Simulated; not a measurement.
C2H7BOSi can be A, `C=C(O)B[SiH3]`, or B, `B/C=C/O[SiH3]`.

Program: an electronic-structure code. Geometries: PBE0-D4/def2-TZVP. ΔE: electronic, gas phase. CCSD(T)/CBS adds triple-zeta CCSD(T) − MP2 to the extrapolated MP2 energy (def2 sets, frozen cores). Functionals use def2-TZVPP. B3LYP here is the variant with VWN-RPA as its local correlation; programs differ in this. Each species was taken in one conformer, which may not be the lowest.

(1) Which is lower in electronic energy at CCSD(T)/CBS, and by how much? (Estimate.)

(2) Give E(B) − E(A) in kcal/mol with HF/def2-TZVPP, CCSD(T)/def2-TZVPP, B3LYP-D4, PBE-D4, CCSD/def2-TZVPP, B2PLYP, B3LYP. (Best estimate.)

Largest T1 diagnostic: 0.014.

Results:

(1) The calculation gave: B, by 27.3 kcal/mol.

(2) The program gave: HF/def2-TZVPP -35.5, CCSD(T)/def2-TZVPP -27.4, B3LYP-D4 -28.2, PBE-D4 -22.4, CCSD/def2-TZVPP -28.5, B2PLYP -29.7, B3LYP -28.8. None reverses the order clearly.

In def2-TZVPP, CCSD(T) changes the Hartree–Fock value by +8.1 kcal/mol (the triples alone add +1.1 kcal/mol) and MP2 changes it by +5.1 kcal/mol. From PBE to PBE0 (25 % exact exchange), in def2-TZVPP and without D4, E(B) − E(A) moves by −2.1 kcal/mol.

Wall times of runs on species here (12 atoms): PBE-D4/def2-TZVPP single point (2 runs), 2.5 to 2.8 s each; PBE0-D4/def2-TZVPP single point (2 runs), 2.8 to 2.9 s each; PBE0-D4/def2-TZVP relaxation (2 runs), 26 to 91 s each; CCSD(T)/def2-TZVPP single point (2 runs), 2.4 to 2.7 min each. They ran on 4 threads of Arm Neoverse V1. The hosts were shared, and the program was a development build.
